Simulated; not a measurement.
Molecule: CS2 (charge 0, singlet). 
Geometry from a B3LYP-D3(BJ)/def2-TZVP optimisation:
SMILES: [S+]#C[S-]
```xyz
3

S      0.0000     0.0000    -1.5527
C      0.0000     0.0000     0.0000
S      0.0000     0.0000     1.5527
```

Property: vertical ionisation energy (to the doublet state of charge +1; each state is the SCF solution reached for its spin; the UHF <S^2> is 1.03 for the doublet (pure: 0.75)), in eV. Correlated levels leave the core frozen unless marked. UHF or UKS for open shells. No spin-orbit coupling. No relativistic terms. 

| level | program | vertical ionisation energy (eV) |
|---|---|---|
| SVWN5/def2-TZVPD | unnamed code | 10.24 |
| PBE/def2-TZVPD | unnamed code | 10.03 |
| r2SCAN/def2-TZVPD | unnamed code | (withheld) |
| B3LYP/def2-TZVPD | unnamed code | 10.05 |
| PBE0/def2-TZVPD | unnamed code | 10.05 |
| BHLYP/def2-TZVPD | unnamed code | 9.87 |
| CAM-B3LYP/def2-TZVPD | unnamed code | 10.04 |
| wB97M-V/def2-TZVPD | unnamed code | (withheld) |
| wB97X-V/def2-TZVPD | unnamed code | 10.04 |
| CCSD/aug-cc-pV(D+d)Z | unnamed code | (withheld) |
| CCSD/aug-cc-pV(T+d)Z | unnamed code | 9.89 |

### Question
Complete the blanks.

### Answer

- r2SCAN/def2-TZVPD, vertical ionisation energy (eV): 10.07
- wB97M-V/def2-TZVPD, vertical ionisation energy (eV): 10.02
- CCSD/aug-cc-pV(D+d)Z, vertical ionisation energy (eV): 9.76
